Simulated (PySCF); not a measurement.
The aim was a calculation of C$_{5}$H$_{13}$AlO, triplet, at a GFN2-xTB geometry (such geometries of metal compounds can be far from the true shape) (a higher spin typed on purpose: for a closed-shell molecule this is an excited state) with CASSCF(10,8)/STO-3G (PySCF).

Here is a job for PySCF.
```python
from pyscf import gto, scf, mcscf
import numpy

mol = gto.Mole()
mol.atom = '''
    Al    0.753107    0.178107    1.267614
    C    -1.043511   -0.273915    2.427183
    H    -0.993539   -1.357799    2.449765
    H    -1.960946    0.055457    1.953262
    H    -0.937959    0.139421    3.421847
    C    -0.047664    2.202290    1.467361
    H     0.671812    2.755468    0.872268
    H    -0.006794    2.505438    2.505421
    H    -1.045307    2.311990    1.058041
    O     0.605477   -0.364737   -0.298832
    C     0.371206   -0.772625   -1.611221
    C     0.117333    0.443392   -2.501263
    C    -0.813268   -1.737071   -1.657570
    H     1.270382   -1.296086   -1.972303
    H    -0.771831    0.967166   -2.157159
    H    -0.023597    0.135480   -3.534409
    H     0.963659    1.124057   -2.444495
    H    -0.620419   -2.588190   -1.008573
    H    -1.709445   -1.230124   -1.306531
    H    -0.974794   -2.092199   -2.672395
'''
mol.basis = 'sto-3g'
mol.charge = 0
mol.spin = 2
mol.verbose = 4
mol.build()

mf = scf.ROHF(mol)
mf.kernel()
mc = mcscf.CASSCF(mf, 10, 8)
mc.fix_spin_(ss=2.0)
mc.kernel()
occ = numpy.linalg.eigvalsh(mc.fcisolver.make_rdm1(mc.ci, mc.ncas, mc.nelecas))[::-1]
ss = mc.fcisolver.spin_square(mc.ci, mc.ncas, mc.nelecas)[0]
print('natural occupations', occ.round(4), ' <S^2>', round(ss, 4))
```

Output, abridged:

```
PySCF version 2.14.0

[INPUT] verbose = 4
[INPUT] num. atoms = 20
[INPUT] num. electrons = 64
[INPUT] charge = 0
[INPUT] spin (= nelec alpha-beta = 2S) = 2
[INPUT] symmetry False subgroup None
[INPUT] Mole.unit = angstrom
[INPUT] Symbol           X                Y                Z      unit          X                Y                Z       unit  Magmom
[...]
nuclear repulsion = 365.974457048193
number of shells = 36
number of NR pGTOs = 156
number of NR cGTOs = 52
basis = sto-3g
ecp = {}

******** <class 'pyscf.scf.rohf.ROHF'> ********
method = ROHF
initial guess = minao
damping factor = 0
level_shift factor = 0
DIIS = <class 'pyscf.scf.diis.CDIIS'>
diis_start_cycle = 1
diis_space = 8
diis_damp = 0
SCF conv_tol = 1e-09
SCF conv_tol_grad = None
SCF max_cycles = 50
direct_scf = True
direct_scf_tol = 1e-13
num. doubly occ = 31  num. singly occ = 2
Set gradient conv threshold to 3.16228e-05
init E= -507.86718641471
[...]
cycle= 1 E= -507.197884540215  delta_E= 0.669  |g|= 0.566  |ddm|= 3.63
[...]
cycle= 2 E= -507.129330082451  delta_E= 0.0686  |g|= 0.657  |ddm|= 1.45
[...]
cycle= 3 E= -507.318071611458  delta_E= -0.189  |g|= 0.226  |ddm|= 1.18
[...]
cycle= 4 E= -507.335363397115  delta_E= -0.0173  |g|= 0.113  |ddm|= 0.178
[...]
cycle= 5 E= -507.34038298723  delta_E= -0.00502  |g|= 0.0479  |ddm|= 0.129
[...]
cycle= 6 E= -507.341363800585  delta_E= -0.000981  |g|= 0.0134  |ddm|= 0.0537
[...]
cycle= 7 E= -507.341472309931  delta_E= -0.000109  |g|= 0.00224  |ddm|= 0.0247
[...]
cycle= 8 E= -507.341481142438  delta_E= -8.83e-06  |g|= 0.000582  |ddm|= 0.00852
[...]
cycle= 9 E= -507.341482299838  delta_E= -1.16e-06  |g|= 0.000114  |ddm|= 0.00411
[...]
cycle= 10 E= -507.341482343701  delta_E= -4.39e-08  |g|= 8.18e-05  |ddm|= 0.000602
[...]
cycle= 11 E= -507.3414823635  delta_E= -1.98e-08  |g|= 6.84e-05  |ddm|= 0.00027
[...]
cycle= 12 E= -507.341482406697  delta_E= -4.32e-08  |g|= 6.94e-05  |ddm|= 0.000649
[...]
cycle= 13 E= -507.34148243828  delta_E= -3.16e-08  |g|= 5.86e-05  |ddm|= 0.000531
[...]
cycle= 14 E= -507.341482548353  delta_E= -1.1e-07  |g|= 2.47e-05  |ddm|= 0.00299
[...]
cycle= 15 E= -507.341482560532  delta_E= -1.22e-08  |g|= 3.35e-06  |ddm|= 0.0013
[...]
cycle= 16 E= -507.341482560579  delta_E= -4.68e-11  |g|= 1.23e-06  |ddm|= 7.24e-05
[...]
Extra cycle  E= -507.341482560581  delta_E= -2.05e-12  |g|= 6.24e-07  |ddm|= 3.07e-06
converged SCF energy = -507.341482560581

******** <class 'pyscf.mcscf.mc1step.CASSCF'> ********
[...]
CASCI E = -507.375273503148  S^2 = 2.0000000
[...]
               |grad[o]|=0.0071  |grad[c]|=0.00824  |ddm|=0.00372  |maxRot[o]|=0.0765
macro iter  17 ( 20 JK    4 micro), CASSCF E = -507.409846205785  dE = -1.32188767e-04  S^2 = 2.0000000
               |grad[o]|=0.00425  |grad[c]|=0.0127  |ddm|=0.00392  |maxRot[o]|=0.0193
macro iter  18 ( 16 JK    4 micro), CASSCF E = -507.410013413399  dE = -1.67207614e-04  S^2 = 2.0000000
               |grad[o]|=0.004  |grad[c]|=0.0107  |ddm|=0.00288  |maxRot[o]|=0.019
macro iter  19 ( 13 JK    4 micro), CASSCF E = -507.410061143381  dE = -4.77299813e-05  S^2 = 2.0000000
               |grad[o]|=0.003  |grad[c]|=0.00774  |ddm|=0.00269  |maxRot[o]|=0.00983
macro iter  20 ( 13 JK    4 micro), CASSCF E = -507.410065206334  dE = -4.06295391e-06  S^2 = 2.0000000
               |grad[o]|=0.00276  |grad[c]|=0.0084  |ddm|=0.00214  |maxRot[o]|=0.00541
macro iter  21 ( 13 JK    4 micro), CASSCF E = -507.410045225486  dE =  1.99808480e-05  S^2 = 2.0000000
               |grad[o]|=0.00267  |grad[c]|=0.00858  |ddm|=0.00205  |maxRot[o]|=0.00648
macro iter  22 ( 15 JK    4 micro), CASSCF E = -507.410235242987  dE = -1.90017501e-04  S^2 = 2.0000000
               |grad[o]|=0.00276  |grad[c]|=0.00213  |ddm|=0.00162  |maxRot[o]|=0.0273
macro iter  23 ( 14 JK    4 micro), CASSCF E = -507.410275125103  dE = -3.98821157e-05  S^2 = 2.0000000
               |grad[o]|=0.00123  |grad[c]|=0.00131  |ddm|=0.00122  |maxRot[o]|=0.0119
macro iter  24 (  7 JK    2 micro), CASSCF E = -507.410283092085  dE = -7.96698225e-06  S^2 = 2.0000000
               |grad[o]|=0.000516  |grad[c]|=0.000358  |ddm|=0.000739  |maxRot[o]|=0.00604
macro iter  25 ( 10 JK    2 micro), CASSCF E = -507.410283781531  dE = -6.89445983e-07  S^2 = 2.0000000
               |grad[o]|=0.000161  |grad[c]|=0.000183  |ddm|=0.000493  |maxRot[o]|=0.00384
macro iter  26 (  4 JK    1 micro), CASSCF E = -507.410283824355  dE = -4.28243538e-08  S^2 = 2.0000000
               |grad[o]|=5.48e-05  |grad[c]|=0.000136  |ddm|=0.00012  |maxRot[o]|=0.000664
1-step CASSCF converged in  26 macro (453 JK  97 micro) steps
CASSCF canonicalization
Density matrix diagonal elements [1.94897164 1.97365888 1.94893214 1.03969392 0.98659851 0.03307026
 0.01657242 0.02631062 0.01126821 0.0149234 ]
CASSCF energy = -507.410283824355
CASCI E = -507.410283824355  E(CI) = -11.8541602000238  S^2 = 2.0000000
natural occupations [1.9759 1.9756 1.9482 1.0161 0.9873 0.0324 0.0305 0.0229 0.0088 0.0023]  <S^2> 2.0
```

### Question
What went wrong, and how is it mended?

### Answer
The numbers of orbitals and electrons are swapped; PySCF takes orbitals first. The run ends without an error, but with the wrong result: -507.41028 Eh against -507.38284 Eh for the correct input (-17.22 kcal/mol). Mend: CASSCF(mf, 8, 10).
```diff
 mf.kernel()
-mc = mcscf.CASSCF(mf, 10, 8)
+mc = mcscf.CASSCF(mf, 8, 10)
 mc.fix_spin_(ss=2.0)
```
